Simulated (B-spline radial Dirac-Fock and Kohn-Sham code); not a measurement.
**Po³⁺: input and output of one calculation**

ΔSCF core binding energies without Breit or QED terms, calculated with a B-spline atomic structure program. Keys: rel is the Hamiltonian (dirac, or spin-free x2c and nr, where L3 and M5 stand for the whole 2p and 3d shells), method is hf or an exchange,correlation pair (spin-unpolarised, also for the hole states), nuc the nuclear model, radius_factor scales its radius, rmax is the box in bohr, h the logarithmic mesh step, order the B-spline order, points the quadrature points per cell, c_factor scales the speed of light, and damp, ndamp, maxit and tol steer the iteration. The run stops when the commutator error falls below 10·tol·max(1, Z/10), or the numerical noise floor, and the energy has settled to about 1e-8 Ha; the virial ratio is −V/T.

Input (task.json):

```json
{"items": [{"Z": 84, "q": 3, "cfg": [[1, 0, 2], [2, 0, 2], [2, 1, 6], [3, 0, 2], [3, 1, 6], [3, 2, 10], [4, 0, 2], [4, 1, 6], [4, 2, 10], [4, 3, 14], [5, 0, 2], [5, 1, 6], [5, 2, 10], [6, 0, 2], [6, 1, 1]], "A": 209, "rrms": 5.5628, "do": "settings", "holes": ["K", "L3", "M5"],
  "settings": [{"rel": "dirac", "method": "hf", "nuc": "fermi", "radius_factor": 1.0, "rmax": 45.0, "h": 0.3, "order": 8, "points": 10, "c_factor": 1.0, "maxit": 60, "damp": 0.5, "ndamp": 3, "tol": 1e-08}]}]}
```

Command: `python xray2_run.py task.json out`

Ground-state iterations:

```
iter   energy (Ha)        error
   1   -22227.42013891  2.33e+00
   2   -22228.97249014  9.77e-02
   3   -22229.03456670  3.95e-02
   4   -22229.04179307  1.78e-02
   5   -22229.04309394  2.88e-03
   6   -22229.04317463  4.45e-04
   7   -22229.04317628  7.73e-05
   8   -22229.04317634  2.96e-05
   9   -22229.04317635  2.34e-06
  10   -22229.04317635  1.83e-07
```

The ground state converged in 10 iterations, with total energy -22229.04318 Ha, virial ratio 1.85258 and highest orbital energy -33.36 eV. ΔSCF binding energies: K (1s) 93670.3 eV, L3 (2p3/2) 13891.3 eV, M5 (3d5/2) 2723.3 eV.
